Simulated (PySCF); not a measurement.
Input and output

RaF2(MeCN) (singlet). PySCF 2.14.0, RKS B3LYP, Ra CRENBL with ECP78, F def2-SVP, N def2-SVP, C def2-SVP, H def2-SVP; non-relativistic Hamiltonian with scalar-relativistic core potentials where named; density fitting; no spin-orbit coupling. Purpose: singlet excitations, Tamm-Dancoff B3LYP.

```python
mol = gto.M(atom='''
Ra     0.24467     0.45094    -0.22382
F      2.15607    -0.02444     0.98901
F     -1.16984     1.72226     1.09680
N     -1.21603    -2.14916    -0.17758
C     -1.81247    -3.07968     0.15856
C     -2.56311    -4.24491     0.58101
H     -2.77948    -4.88705    -0.28472
H     -1.98076    -4.81824     1.31645
H     -3.51080    -3.93076     1.04139''',
    basis={'Ra': 'CRENBL', 'F': 'def2-SVP', 'N': 'def2-SVP', 'C': 'def2-SVP', 'H': 'def2-SVP'},
    ecp={'Ra': 'CRENBL'},
    charge=0, spin=0)
mf = dft.RKS(mol, xc='B3LYP')
mf.grids.atom_grid = (50, 194)
mf = mf.density_fit()  # fitting sets: Ra AutoAux, F def2-universal-JKFIT, N def2-universal-JKFIT, C def2-universal-JKFIT, H def2-universal-JKFIT
mf.conv_tol = 1e-08; mf.max_cycle = 55
mf.kernel(dm0)  # dm0: converged density of the relaxed state
td = mf.TDA(); td.nstates = 8; td.kernel()
```

Run from Python with OMP_NUM_THREADS=2; the lines above give its settings. Where DIIS fails, smearing, a level shift and second-order steps follow.
It took 32 s on 2 threads of Intel(R) Xeon(R) 6975P-C (Granite Rapids) (shared host), from an already converged density.

(1) Where do the frontier levels lie, over both spins?

(2) What does the SCF print?

(3) What are the Mulliken charges and spins?

(4) Which singlet excitations follow (Tamm-Dancoff, 8 states)?

The geometry was relaxed with PBE0 (Ra CRENBL with ECP78, F def2-SVP, N def2-SVP, C def2-SVP, H def2-SVP).

## Answers

(1) HOMO -6.51 eV, LUMO -1.07 eV. 

(2) 
```
init E= -356.419086822012
cycle= 1 E= -356.420061441822  delta_E= -0.000975  |g|= 0.0257  |ddm|= 0.457
cycle= 2 E= -356.419663399063  delta_E= 0.000398  |g|= 0.051  |ddm|= 0.106
cycle= 3 E= -356.420173050789  delta_E= -0.00051  |g|= 0.00832  |ddm|= 0.0722
cycle= 4 E= -356.420187812167  delta_E= -1.48e-05  |g|= 0.00243  |ddm|= 0.0109
cycle= 5 E= -356.420188915398  delta_E= -1.1e-06  |g|= 0.000435  |ddm|= 0.00653
cycle= 6 E= -356.42018896298  delta_E= -4.76e-08  |g|= 6.47e-05  |ddm|= 0.000773
cycle= 7 E= -356.420188964019  delta_E= -1.04e-09  |g|= 1.6e-05  |ddm|= 0.000195
Extra cycle  E= -356.42018896392  delta_E= 9.94e-11  |g|= 2.73e-05  |ddm|= 5.71e-05
converged SCF energy = -356.42018896392
```

(3) 
| atom | charge (e) | spin (e) |
| --- | --- | --- |
| Ra1 | 1.046 | 0.000 |
| F2 | -0.571 | 0.000 |
| F3 | -0.571 | 0.000 |
| N4 | -0.045 | 0.000 |
| C5 | -0.181 | 0.000 |
| C6 | 0.073 | 0.000 |
| H7 | 0.079 | 0.000 |
| H8 | 0.086 | 0.000 |
| H9 | 0.086 | 0.000 |

(4) 
```
state    eV  oscillator strength
    1  4.66               0.0008
    2  4.92               0.0139
    3  5.05               0.0113
    4  5.13               0.0001
    5  5.16               0.0028
    6  5.22               0.0388
    7  5.26               0.0021
    8  5.39               0.0025
```
Functionals without range separation put charge-transfer states too low; the basis has no diffuse functions.
